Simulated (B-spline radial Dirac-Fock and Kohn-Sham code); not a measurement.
## EELS cross sections of the Bk N1 edge

System: the Bk atom, configuration 1s2 2s2 2p6 3s2 3p6 3d10 4s2 4p6 4d10 4f14 5s2 5p6 5d10 5f9 6s2 6p6 7s2. These are calculated numbers from a radial atomic solver; the model is the first Born approximation with generalised oscillator strengths from a Dirac-Hartree-Slater potential (longitudinal and transverse terms; continuum final states only, so no white lines or fine structure). The edge is taken at 1748.0 eV (tabulated value).

Input file task.json (cfg lists n, l and occupation; rrms is the nuclear radius in fm):

```json
{"items": [{
  "Z": 97,
  "q": 0,
  "cfg": [[1, 0, 2], [2, 0, 2], [2, 1, 6], [3, 0, 2], [3, 1, 6], [3, 2, 10], [4, 0, 2], [4, 1, 6], [4, 2, 10], [4, 3, 14], [5, 0, 2], [5, 1, 6], [5, 2, 10], [5, 3, 9], [6, 0, 2], [6, 1, 6], [7, 0, 2]],
  "A": 247,
  "rrms": 5.8153,
  "do": "eels",
  "beams": [[60, 5], [60, 10], [60, 20], [80, 5], [100, 5], [120, 5], [120, 20], [120, 100], [200, 10], [200, 20], [200, 50], [200, 100], [300, 20], [300, 100]],
  "edges": {"N1": 1748.0}
}]}
```

Run with: `python xray2_run.py task.json out`

Edge shape dσ/dE in barn per eV:

```
E − edge (eV)  80 kV, 5 mrad  200 kV, 20 mrad  300 kV, 20 mrad
            1         0.0204            0.197            0.204
            3         0.0200            0.192            0.198
            6         0.0195            0.187            0.193
           10         0.0190            0.182            0.188
           15         0.0186            0.179            0.186
           20         0.0183            0.178            0.184
           30         0.0180            0.176            0.183
           40         0.0177            0.174            0.181
           50         0.0174            0.172            0.179
           65         0.0168            0.168            0.175
           80         0.0162            0.164            0.171
          100         0.0155            0.160            0.167
          125         0.0148            0.154            0.162
          150         0.0140            0.149            0.157
          200         0.0127            0.139            0.147
          250         0.0115            0.130            0.138
          300         0.0104            0.122            0.130
```

For the first setting the maximum lies 1 eV above the edge. The intensity 300 eV above the edge is 51 % of the maximum.
